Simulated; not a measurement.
Start from `C[SiH2]N[SiH2]F` and change one atom or group to get `C[SiH2]NCF`.

PBE0-D4/def2-TZVP geometries, multiplicity 1. Each molecule was computed in one conformer, which needn't be the lowest.

```tsv
property	`C[SiH2]N[SiH2]F`
LUMO energy (PBE0/def2-TZVPP) / eV	0.34
size of the dipole moment (ωB97M-V/def2-TZVPP) / D	1.76
LUMO energy (ωB97M-V/def2-TZVPP) / eV	1.89
HOMO–LUMO gap (PBE0/def2-TZVPP) / eV	8.27
size of the dipole moment (B3LYP/def2-TZVPP) / D	1.77
LUMO energy (PBE/def2-TZVPP) / eV	-0.50
```

(1) Give the same properties after the change, and the shifts. (Best estimate.)

Answers

(1) The program gave:
```tsv
property	`C[SiH2]NCF`	shift
LUMO energy (PBE0/def2-TZVPP) / eV	0.72	0.38
size of the dipole moment (ωB97M-V/def2-TZVPP) / D	1.74	-0.02
LUMO energy (ωB97M-V/def2-TZVPP) / eV	2.18	0.29
HOMO–LUMO gap (PBE0/def2-TZVPP) / eV	8.34	0.07
size of the dipole moment (B3LYP/def2-TZVPP) / D	1.76	-0.01
LUMO energy (PBE/def2-TZVPP) / eV	-0.09	0.41
```

With PBE0 the HOMO rises by 0.32 eV and the LUMO rises by 0.38 eV, so the gap widens by about 0.06 eV. PBE moves the HOMO by 0.36 eV and ωB97M-V by 0.29 eV. Dipoles are sizes alone; their direction can turn.

B3LYP here is the variant with VWN-RPA as its local correlation; programs differ in this.

Positive LUMOs are unbound, so they and the gaps depend on the basis.

Wall-clock times of runs on species here (13 atoms): PBE0-D4/def2-TZVPP single point (2 runs), 3.6 to 3.9 s each; wB97M-V/def2-TZVPP single point (2 runs), 14 to 16 s each; PBE0-D4/def2-TZVP relaxation (2 runs), 47 to 48 s each. They ran on 4 threads of Arm Neoverse V1. The hosts were shared, and the program was a development build.
